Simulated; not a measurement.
Species: the terbium ion Tb4+. Configuration: [Xe] 4f7 (the NIST ground configuration). All-electron calculation, Dirac Kohn-Sham, RPBE, spin-unpolarised, spherical densities, point nucleus; open shells are shared between the two j in proportion to 2j + 1. Program: a radial shooting solver on a logarithmic mesh with Libxc functionals.

Unscreened Slater integrals over Kohn-Sham orbitals (hartree). Large and small components are both included. Empty in this configuration: 5d3/2.

integral,value
"F0(4f7/2,4f7/2)",1.1771
"F2(4f7/2,4f7/2)",0.56190
"F4(4f7/2,4f7/2)",0.35296
"F6(4f7/2,4f7/2)",0.25404
"F0(4f7/2,4f5/2)",1.1835
"F2(4f7/2,4f5/2)",0.56503
"F4(4f7/2,4f5/2)",0.35496
"G2(4f7/2,4f5/2)",0.56368
"G4(4f7/2,4f5/2)",0.35415
"G6(4f7/2,4f5/2)",0.25491
"F0(4f7/2,5p3/2)",0.73519
"F2(4f7/2,5p3/2)",0.25150
"G2(4f7/2,5p3/2)",0.12271
"G4(4f7/2,5p3/2)",0.097022
"F0(4f7/2,5p1/2)",0.76856
"G4(4f7/2,5p1/2)",0.11102
"F0(4f7/2,5d3/2)",0.59032
"F2(4f7/2,5d3/2)",0.16058
"G3(4f7/2,5d3/2)",0.061449
"G5(4f7/2,5d3/2)",0.047423
"F0(4f5/2,4f5/2)",1.1899
"F2(4f5/2,4f5/2)",0.56826
"F4(4f5/2,4f5/2)",0.35703
"F0(4f5/2,5p3/2)",0.73665
"F2(4f5/2,5p3/2)",0.24976
"G2(4f5/2,5p3/2)",0.12020
"G4(4f5/2,5p3/2)",0.095332
"F0(4f5/2,5p1/2)",0.77022
"G2(4f5/2,5p1/2)",0.13985
"F0(4f5/2,5d3/2)",0.59112
"F2(4f5/2,5d3/2)",0.15905
"G1(4f5/2,5d3/2)",0.071156
"G3(4f5/2,5d3/2)",0.060186
"F0(5p3/2,5p3/2)",0.61132
"F2(5p3/2,5p3/2)",0.33199
"F0(5p3/2,5p1/2)",0.62738
"G2(5p3/2,5p1/2)",0.33706
"F0(5p3/2,5d3/2)",0.52459
"F2(5p3/2,5d3/2)",0.26668
"G1(5p3/2,5d3/2)",0.32332
"G3(5p3/2,5d3/2)",0.20146
"F0(5p1/2,5p1/2)",0.64531
"F0(5p1/2,5d3/2)",0.53358
"G1(5p1/2,5d3/2)",0.30698
"F0(5d3/2,5d3/2)",0.46967
"F2(5d3/2,5d3/2)",0.24993

Cost: the run behind this took 0.24 s of wall time on one thread of Intel Xeon Platinum 8259CL. The host was shared, so the time is rough.
